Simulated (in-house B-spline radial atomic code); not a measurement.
# Removing one electron from Fl46+

Closed shell [Xe] 4f14. Computed with a B-spline radial code for spherical atoms: Koopmans values of Dirac-Hartree-Fock plus a diagonal self-energy, in second order or with its direct term screened (direct RPA, with the hole-particle interaction, or full time-dependent Hartree-Fock), linearised in energy; no-pair Dirac-Coulomb Hamiltonian, finite nucleus. Shifts add to the Koopmans value (the ΔSCF shift is orbital relaxation alone); the final value takes TDHF screening with Breit and QED.

The configuration is carried over from the isoelectronic series.

Command:
```bash
python run_mb.py task.json out
```
Settings (nuclear radius in fm, box in bohr, cutoff in hartree):
```
basis_form          2
Z                   114
core_configuration  [Xe] 4f14
rms_radius          6.10357
mass_number         290
speed_of_light      137.036
box_radius          2.681
lmax                7
intervals           56
virtual_cutoff      51984.0
```

Cost of the run: 3.1 min on 1 thread of Arm Neoverse N1, on a shared host.

Energies in eV:

| subshell | Koopmans | ΔSCF shift | second order | direct RPA | hole-particle | TDHF | Breit + QED | final |
| --- | --- | --- | --- | --- | --- | --- | --- | --- |
| 5p3/2 | 1981.26 | -0.617 | ? | ? | ? | ? | ? | ? |

Task: What does the self-energy do to 5p3/2?

Result: It shifts the removal energy by 1.824 eV in second order, 1.498 with direct RPA, 1.588 with the hole-particle term and 1.636 with TDHF screening (quasi-particle weight 0.996); Breit and QED add -2.456 eV. The final value is 1980.44 eV.
